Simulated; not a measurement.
AgCl, charge +1, doublet, geometry from GFN2-xTB (such geometries of metal compounds can be far from the true shape) (the multiplicity is a formal guess) (core potentials on Ag), with bond 1-2 at 1.8 times its length.

Here is a job for the program.
Input:
```yaml
crystal:
  periodic: [false, false, false]
  atoms:
    - {symbol: Ag, position_ang: [0.00000000, 0.00000000, -2.43801022]}
    - {symbol: Cl, position_ang: [0.00000000, 0.00000000, 1.68015367]}
basis:
  gaussian:
    orbitals: def2-SVP
total_charge: 1
correlation: {method: sc_nevpt2, electrons: all, active_space: {window: {electrons: 5, orbitals: 7}}}
magnetization: {spin_polarized: false, initial_magnetization: 1}
```

**Question.** What does this run give for the total energy, number of basis functions?

**Answer.** 
```yaml
total_energy: -605.5851 Eh
number_of_basis_functions: 49
```

**Question.** Roughly what does it cost on one core?

**Answer.** very roughly 17 core-seconds.
